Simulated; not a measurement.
Reactions of C₃H₅Al, SMILES `C#[C][AlH][CH3]`.

Program: an electronic-structure code. Geometries: PBE0-D4/def2-TZVP. ΔE: electronic, gas phase. CCSD(T)/CBS is the MP2 limit (def2-TZVPP, def2-QZVPP) plus CCSD(T) − MP2 in def2-TZVPP, frozen cores. Small cases extrapolate CCSD(T) itself. Functionals use def2-TZVPP. B3LYP here is the variant with VWN-RPA as its local correlation; programs differ in this. No spin–orbit coupling; open shells (•) take unrestricted orbitals. Spin–orbit coupling would lower the free atoms: a little for F. Elements past krypton have def2 core potentials. For Te outer-core shells are correlated without core-valence functions, so the limit isn't a true one: a few kJ/mol of doubt a bond, and 10 to 20 or more in all where bonds break to atoms. One conformer a species, not always the lowest. Close contacts that the SMILES don't draw, and that count in the energies: S···Al 2.56 Å in `[CH3][AlH][O]CS`.

| reaction | ωB97X-V (kcal/mol) | B2PLYP (kcal/mol) | B3LYP-D4 (kcal/mol) | HF/CBS(def2) (kcal/mol) |
| --- | --- | --- | --- | --- |
| `C#[C][AlH][CH3]` + `OCS` → `[CH3][AlH][O]CS` + `C#C` | -24.2 | -23.3 | -24.4 | -19.7 |
| `C#[C][AlH][CH3]` + F• → `C#[C][Al][CH3]`• + H–F | -47.9 | -50.8 | -50.9 | -27.6 |
| `C#[C][AlH][CH3]` + CH₃SH → `[CH3][AlH][S]C` + `C#C` | -11.3 | -10.6 | -11.4 | -8.8 |
| `C#[C][AlH][CH3]` + `[NH2][AlH2]` → `[CH3][AlH][NH][AlH2]` + `C#C` | -7.9 | -7.6 | -8.0 | -6.7 |
| `C#[C][AlH][CH3]` + `C#CSCN` → `C#[C][Al]([CH3])[C]#C` + `NCS` | -17.2 | -17.2 | -15.6 | -21.7 |
| `C#[C][AlH][CH3]` + `[SiH3][TeH]` → `[CH3][AlH][Te][SiH3]` + `C#C` | -14.9 | -14.2 | -14.8 | -12.9 |
| `C#[C][AlH][CH3]` + `C#[C][AlH2]` → `C#CC#[C][AlH2]` + `[CH3][AlH2]` | 14.2 | 11.7 | 10.0 | 16.9 |
| `C#[C][AlH][CH3]` + `OBF` → `C#CB(O)F` + `[CH3][AlH2]` | 6.7 | 7.3 | 6.5 | 7.3 |
| `C#[C][AlH][CH3]` + `CCCl` → `[CH3][AlH][CH2]CCl` + `C#C` | 18.0 | 19.1 | 18.0 | 21.7 |
| `C#[C][AlH][CH3]` + `CCOB(C)Cl` → `C#[C][Al]([CH3])[CH3]` + `CCOBCl` | 2.7 | 1.5 | 2.2 | 2.1 |

Task: Give the CCSD(T)/CBS values in the same order. (An estimate is asked.)

Result: the program gave: -23.9, -52.5, -11.8, -8.2, -19.0, -16.5, 15.0, 7.6, 18.0, 2.2 kcal/mol.

Largest T1 diagnostic: 0.015, for `C#[C][Al][CH3]`•.

Extrapolated directly: `C#[C][AlH][CH3]` + F• → `C#[C][Al][CH3]`• + H–F.

Wall times of runs on species here (2 to 14 atoms): PBE0-D4/def2-TZVPP single point (25 runs), 0.15 to 7.5 s each on 2 to 4 threads, plus one NVIDIA H100 GPU for one of the runs; wB97X-V/def2-TZVPP single point (25 runs), 0.4 to 17 s each on 2 to 4 threads, plus one NVIDIA H100 GPU for one of the runs; MP2/def2-QZVPP single point (17 runs), 5.5 to 45 s each on 2 to 4 threads, plus one NVIDIA H100 GPU for one of the runs; PBE0-D4/def2-TZVP vibrational analysis (22 runs), 1.2 s to 4.1 min each on 2 to 4 threads. They ran on various AMD EPYC, Arm Neoverse and Intel Xeon processors (where recorded). Some hosts and some GPUs were shared, so the times are rough. The program was a development build.
